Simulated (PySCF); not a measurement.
H$_{3}$BS (SMILES BS), singlet, at a GFN2-xTB geometry.

Input for PySCF:
```python
from pyscf import gto, scf, mp

mol = gto.M(
    atom='''
B    -0.764059   -0.919052    0.151780
H    -0.350209   -1.950626    0.505845
H    -1.894936   -0.733619   -0.064508
S     0.404248    0.370487   -0.047280
H    -0.402527    1.351719   -0.443755
''',
    basis='aug-cc-pvdz',
    charge=0,
    spin=0,
    verbose=4,
    max_memory=1800,
)

mf = scf.RHF(mol)
mf.kernel()

pt = mp.MP2(mf, frozen=6)
pt.kernel()
print('E(MP2) = %.10f' % pt.e_tot)
```

### Question
What does this run give for the nuclear repulsion energy, SCF-reference HOMO energy, MP2 correlation energy?

### Answer

* **nuclear repulsion energy**: 43.5041 Eh
* **SCF-reference HOMO energy**: -11.06 eV
* **MP2 correlation energy**: -0.2347 Eh
